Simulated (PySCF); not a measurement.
AlF₄, SMILES [Al-]([F])([F])([F])[F], charge -1. Heavy atoms are numbered as in [Al-:1]([F:2])([F:3])([F:4])[F:5].

Geometry optimised at PBE0-D3(BJ)/def2-SVPD. The isomer is the one that the SMILES or the coordinates give; other isomers of the formula were not compared.

These are HF/def2-SVPD (PySCF) values and carry that method's errors.

Mulliken values depend strongly on the basis, most of all with diffuse functions as here. Atomic charges (e), one atom of each kind:

| atom | Mulliken | IAO | meta-Löwdin |
|---|---|---|---|
| Al1 | 2.17 | [?] | 1.65 |
| F2 | -0.79 | [?] | -0.66 |

Question: Fill in the missing entries. (The exact figures need the calculation; the answer reports its results.)

Answer: 
- Al1, IAO: 1.67
- F2, IAO: -0.67
